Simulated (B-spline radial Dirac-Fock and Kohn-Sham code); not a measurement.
Model: Dirac-Fock (average of configuration) total-energy differences with a finite nucleus, the Breit interaction including its frequency dependence, and self-energy and vacuum-polarisation corrections. Program: a radial finite-basis atomic code. Free neutral atoms.

Q: Order these X-ray lines by photon energy, lowest first.
A. Se Lγ5
B. Zr Lγ3
C. Tc Lη
D. Bk Mζ1
E. Ag Lℓ
F. W Mα2

A: A (1462.0 eV), F (1775.8 eV), C (2247.1 eV), B (2509.5 eV), E (2631.7 eV), D (2875.0 eV).

Values without a named source are computed, but for edge energies of neutral atoms, which are taken from tables.
